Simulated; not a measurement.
Reactions of `[AlH2][SiH]1C[SiH2]1`.

Isolated molecules relaxed with PBE0-D4/def2-TZVP; ΔE leaves out vibrations. CCSD(T)/CBS is the MP2 limit (def2-TZVPP, def2-QZVPP) plus CCSD(T) − MP2 in def2-TZVPP, frozen cores. This one scheme is used for every species. Functionals use def2-TZVPP. B3LYP here is the variant with VWN-RPA as its local correlation; programs differ in this. For Se outer-core shells are correlated without core-valence functions, which leaves a few kJ/mol of doubt a bond. Scalar relativity is left out up to krypton. Each species was taken in one conformer, which may not be the lowest. Close contacts that the SMILES don't draw, and that count in the energies: Cl···Al 2.60 Å in `O[B]([AlH2])CCl`.

| reaction | B3LYP-D4 (eV) | MP2/CBS(def2) (eV) | PBE-D4 (eV) | CCSD(T)/CBS(def2) (eV) |
| --- | --- | --- | --- | --- |
| `[AlH2][SiH]1C[SiH2]1` + `FBBCl` → `ClB[SiH]1C[SiH2]1` + `F[BH][AlH2]` | 0.61 | 0.68 | 0.70 | 0.67 |
| `[AlH2][SiH]1C[SiH2]1` + H₂Se → `[AlH2][SeH]` + `C1[SiH2][SiH2]1` | -0.80 | -0.87 | -0.56 | -0.80 |
| `[AlH2][SiH]1C[SiH2]1` + `C=C(N)[SiH3]` → `C=C([SiH3])[NH][AlH2]` + `C1[SiH2][SiH2]1` | -0.56 | -0.56 | -0.25 | -0.50 |
| `[AlH2][SiH]1C[SiH2]1` + `[CH2]1[NH][AlH]1` → `[AlH2][N]1[CH2][AlH]1` + `C1[SiH2][SiH2]1` | -0.64 | -0.65 | -0.30 | -0.57 |
| `[AlH2][SiH]1C[SiH2]1` + `[OH][AlH2]` → `[AlH2][O][AlH2]` + `C1[SiH2][SiH2]1` | -1.21 | -1.19 | -0.81 | -1.14 |
| `[AlH2][SiH]1C[SiH2]1` + `OB(Cl)CCl` → `Cl[SiH]1C[SiH2]1` + `O[B]([AlH2])CCl` | 0.83 | 0.87 | 0.99 | 0.86 |
| `[AlH2][SiH]1C[SiH2]1` + `SBS` → `[AlH2][S]BS` + `C1[SiH2][SiH2]1` | -0.57 | -0.62 | -0.32 | -0.54 |
| `[AlH2][SiH]1C[SiH2]1` + `O[SiH3]` → `O[SiH2][AlH2]` + `C1[SiH2][SiH2]1` | 0.59 | 0.71 | 0.73 | 0.66 |
| `[AlH2][SiH]1C[SiH2]1` + `C=CCl` → `C=[CH][AlH2]` + `Cl[SiH]1C[SiH2]1` | -1.05 | -1.12 | -0.70 | -1.03 |

Largest T1 diagnostic: 0.015, for `ClB[SiH]1C[SiH2]1`.

Wall-clock times of runs on species here (3 to 13 atoms): PBE-D4/def2-TZVPP single point (22 runs), 0.55 to 7.5 s each; PBE0-D4/def2-TZVPP single point (22 runs), 0.56 to 9 s each; MP2/def2-QZVPP single point (19 runs), 3.5 to 61 s each; PBE0-D4/def2-TZVP relaxation (22 runs), 2.9 to 63 s each; CCSD(T)/def2-TZVPP single point (22 runs), 1.4 s to 8 min each; PBE0-D4/def2-TZVP vibrational analysis (19 runs), 4.5 s to 6.6 min each. They ran on 2 to 4 threads of various AMD EPYC, Arm Neoverse and Intel Xeon processors (where recorded). Some hosts were shared, and the program was a development build.
